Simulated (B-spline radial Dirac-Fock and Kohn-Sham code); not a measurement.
## Radiative decay of the 3d3/2 hole in Fm⁺

System: Fm⁺, configuration [Rn] 5f12 7s1.

These are calculated numbers from an atomic code on a B-spline grid; the model is independent-particle radiative and Coulomb Auger rates from relativistic LDA hole-state orbitals, with Dirac-Fock energies.

```
 line  multipole  energy (eV)  width (meV)  share (%)
  Mζ2         E1       2995.4         12.5       3.91
M4-N3         E1       3370.3        0.964      0.301
   Mβ         E1            –          276       86.3
M4-O2         E1       4381.1         3.07      0.961
M4-O3         E1       4476.3        0.239     0.0748
M4-P2         E1       4717.4        0.513      0.160
M4-O6         E1       4749.4         26.4       8.26
```

The listed lines hold 100.0 % of the radiative rate. A dash stands for an energy that rests on an unreliable hole state. The radiative width is 0.320 eV in the length form and 0.322 eV in the velocity form; the two differ because the transition energies are not eigenvalue differences of the potential that gave the orbitals.
